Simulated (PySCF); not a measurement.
What went wrong, or what changed?

The sound run of [Eu(HCN)4]3+ (singlet in the valence; each metal's 4f electrons, 6 of them, lie in its core potential, out of spins and levels) uses PySCF 2.14.0, RKS r2SCAN, Eu lcecp-1-SVP with ECP52, N def2-SVP, C def2-SVP, H def2-SVP; non-relativistic Hamiltonian with scalar-relativistic core potentials where named; density fitting; no spin-orbit coupling, grid (50, 194), threshold 1e-8 and 55 cycles at the relaxed geometry. This run, with dm0 from free metal ions and neutral atoms, differs:

```python
mol = gto.M(atom='''
Eu     0.00000    -0.00000     0.00000
N      1.38813     1.38813     1.38813
C      2.05737     2.05737     2.05737
H      2.69190     2.69190     2.69190
N     -1.38813    -1.38813     1.38813
C     -2.05737    -2.05737     2.05737
H     -2.69190    -2.69190     2.69190
N      1.38813    -1.38813    -1.38813
C      2.05737    -2.05737    -2.05737
H      2.69190    -2.69190    -2.69190
N     -1.38813     1.38813    -1.38813
C     -2.05737     2.05737    -2.05737
H     -2.69190     2.69190    -2.69190''',
    basis={'Eu': 'lcecp-1-SVP', 'N': 'def2-SVP', 'C': 'def2-SVP', 'H': 'def2-SVP'},
    ecp={'Eu': 'lcecp-1-SVP'},
    charge=3, spin=0)
mf = dft.RKS(mol, xc='R2SCAN')
mf.grids.atom_grid = (50, 194)  # f atoms: unpruned, at least (60, 302)
mf = mf.density_fit()  # fitting sets: Eu AutoAux, N def2-universal-JKFIT, C def2-universal-JKFIT, H def2-universal-JKFIT
mf.conv_tol = 1e-08; mf.max_cycle = 3
mf.kernel(dm0)
```

Q: What was changed, and how did it end?

A: The cycle limit was cut. The SCF did not converge. These settings are unsound on purpose: the numbers aren't the compound's.
```
init E= -400.19710779665
cycle= 1 E= -406.374908007688  delta_E= -6.18  |g|= 2.33  |ddm|=  4.1
cycle= 2 E= -400.097076764146  delta_E= 6.28  |g|= 4.97  |ddm|= 5.06
cycle= 3 E= -407.361300669401  delta_E= -7.26  |g|= 0.913  |ddm|= 4.29
SCF not converged.
```

Run from Python with OMP_NUM_THREADS=4; the lines above give its settings.
It took 3.1 s on 4 threads of Arm Neoverse V1 (shared host).

No frequency check is given that shows the relaxed geometry to be a minimum. An lcecp potential fixes the number of 4f electrons, so in runs with it no electron can move into or out of that shell.
